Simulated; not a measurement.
Series W(CH)X3: B3LYP-D4/def2-TZVP single points on relaxed structures, gas phase. Core potentials for W, no spin–orbit coupling. Binding counts from free atoms in the multiplicity of their measured ground term, without zero-point energy. Names give formal oxidation states. The structures are stationary points that may keep the symmetry of their start. Remarks come from the PBE and PBE0 runs and from stability tests at other levels; not every state was tested.

| species | atoms | state | geometry | HOMO (eV) | LUMO (eV) | gap (eV) | binding per atom (eV) | point group (within 0.1 Å) | remarks |
| --- | --- | --- | --- | --- | --- | --- | --- | --- | --- |
| W(CH)Cl3 (CHCl3W) | 6 | singlet | PBE-D4/def2-SVP | -7.51 | -3.26 | 4.25 | 3.91 | C3v | restricted SCF unstable in HF |
| W(CH)F3 (CHF3W) | 6 | singlet | r2SCAN-D4/def2-SVP | -7.63 | -2.28 | 5.34 | 4.58 | C3v | restricted SCF unstable in HF |
| W(CH)(OH)3 (CH4O3W) | 9 | singlet | PBE0-D4/def2-SVP | -6.73 | -0.70 | 6.03 | 4.33 | C3v | restricted SCF unstable in HF |
| W(CH)Me3 (C4H10W) | 15 | singlet | PBE-D4/def2-SVP | -6.36 | -1.53 | 4.84 | 3.97 | – | restricted SCF unstable in HF |

The gap (eV) runs from 4.25 (W(CH)Cl3) to 6.03 (W(CH)(OH)3).

Cost: 12 of the runs behind this (inputs of 6 to 15 atoms) took 0.9 to 8.5 s of wall time each (median 3.3 s), on 4 threads of various Arm Neoverse and Intel Xeon processors. The hosts were shared, so the times are rough. The program was a development build.
